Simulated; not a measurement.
Consider the redistribution: `[CH3][SnH]([OH])[OH]` + `S[SiH](Cl)Cl` → `[OH][SnH2][OH]` + `CS[SiH](Cl)Cl`.

Gas-phase electronic energies from the program, PBE0-D4/def2-TZVP geometries. CBS: MP2 limit from def2 TZ/QZ plus the TZ coupled-cluster correction, frozen cores. Functionals use def2-TZVPP. HSE06 is defined as in plane-wave codes. def2 core potentials past Kr. For Sn outer-core shells are correlated without core-valence functions, which leaves a few kJ/mol of doubt a bond. Each species was taken in one conformer, which may not be the lowest.

Is it downhill or uphill in electronic energy at CCSD(T)/CBS, and by how much? (An estimate is asked.)

The calculation gave: Uphill: ΔE = +0.50 eV.

What do these levels give: PBE-D4, PBE0-D4, r2SCAN0-D4, HSE06, BHLYP, SCS-MP2/def2-TZVPP? (An estimate is asked.)

The calculation gave: PBE-D4 0.39, PBE0-D4 0.40, r2SCAN0-D4 0.43, HSE06 0.43, BHLYP 0.44, SCS-MP2/def2-TZVPP 0.48 eV.

Largest T1 diagnostic among the species: 0.014.

The D4 term adds −0.04 eV with B3LYP and −0.02 eV with PBE0; it sums over pairs of atoms, weighted by their polarisabilities, and B3LYP, whose exchange is more repulsive, gets the larger term. At CCSD(T), def2-SVP lies −0.11 eV from the extrapolated value and def2-TZVPP −0.01 eV.

B3LYP here is the variant with VWN-RPA as its local correlation; programs differ in this.

Wall times of runs on species here (6 to 10 atoms): PBE-D4/def2-TZVPP single point (4 runs), 1.1 to 10 s each; PBE0-D4/def2-TZVP vibrational analysis (4 runs), 40 s to 8.4 min each. They ran on 2 to 4 threads of Arm Neoverse V2 (where recorded). Some hosts were shared, and the program was a development build.
